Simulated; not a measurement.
Reactions of `N[SiH2][CH2][GaH2]`.

Program: an electronic-structure code. Geometries: PBE0-D4/def2-TZVP. ΔE: electronic, gas phase. CCSD(T)/CBS adds triple-zeta CCSD(T) − MP2 to the extrapolated MP2 energy (def2 sets, frozen cores). This one scheme is used for every species. Functionals use def2-TZVPP. Triplets are unrestricted, without spin–orbit coupling. For Ga outer-core shells are correlated without core-valence functions, which leaves a few kJ/mol of doubt a bond. Scalar relativity is left out up to krypton. Each species was taken in one conformer, which may not be the lowest. Close contacts that the SMILES don't draw, and that count in the energies: Ga···S 2.54 Å in `CS[CH2][GaH2]`.

```
                                                                       reaction  MP2/CBS(def2) (kJ/mol)  HF/CBS(def2) (kJ/mol)  B2PLYP (kJ/mol)  r2SCAN-D4 (kJ/mol)  CCSD(T)/CBS(def2) (kJ/mol)
                                     `N[SiH2][CH2][GaH2]` → `[SiH3]C[NH][GaH2]`                      95                     92               83                  86                          89
                  `N[SiH2][CH2][GaH2]` + `FCS` → `N[SiH2]C(F)S` + `[CH3][GaH2]`                      21                     30               19                  16                          20
                                    `N[SiH2][CH2][GaH2]` → `C[N]([SiH3])[GaH2]`                      27                     21               20                  25                          24
  `N[SiH2][CH2][GaH2]` + `OC([SiH3])Cl` → `N[SiH2]C(O)Cl` + `[SiH3][CH2][GaH2]`                     -11                     -3              -12                 -17                         -12
                        `N[SiH2][CH2][GaH2]` + CH₄ → `C[SiH2][CH2][GaH2]` + NH₃                      54                     63               56                  53                          52
                               `N[SiH2][CH2][GaH2]` → `N[CH2][GaH2]` + `[SiH2]`                     421                    374              386                 413                         394
                     `N[SiH2][CH2][GaH2]` + CH₃SH → `CS[CH2][GaH2]` + `N[SiH3]`                      40                     65               46                  39                          43
                     `N[SiH2][CH2][GaH2]` → `[CH2]` (triplet) + `N[SiH2][GaH2]`                     500                    325              464                 450                         478
      `N[SiH2][CH2][GaH2]` + `N[SiH](O)O` → `N[SiH2]O[SiH](N)O` + `[CH3][GaH2]`                    -114                   -130             -119                -118                        -115
`N[SiH2][CH2][GaH2]` + `[SiH3]O[SiH3]` → `N[SiH2]O[SiH3]` + `[SiH3][CH2][GaH2]`                     -18                    -18              -20                 -21                         -19
```

Largest T1 diagnostic: 0.015, for `[SiH3]C[NH][GaH2]`.

Wall times of runs on species here (3 to 14 atoms): PBE0-D4/def2-TZVPP single point (23 runs), 0.25 to 7 s each on 2 to 4 threads, plus one NVIDIA H100 GPU for one of the runs; r2SCAN-D4/def2-TZVPP single point (23 runs), 0.55 to 8 s each on 2 to 4 threads, plus one NVIDIA H100 GPU for one of the runs; PBE0-D4/def2-TZVP relaxation (23 runs), 0.85 s to 2 min each on 2 to 4 threads, plus one NVIDIA H100 GPU for one of the runs; CCSD(T)/def2-TZVPP single point (23 runs), 0.35 s to 5.3 min each on 2 to 4 threads, plus one NVIDIA H100 GPU for 2 of the runs; PBE0-D4/def2-TZVP vibrational analysis (22 runs), 0.9 s to 3.8 min each on 2 to 4 threads. They ran on various AMD EPYC, Arm Neoverse and Intel Xeon processors (where recorded). Some hosts and some GPUs were shared, so the times are rough. The program was a development build.
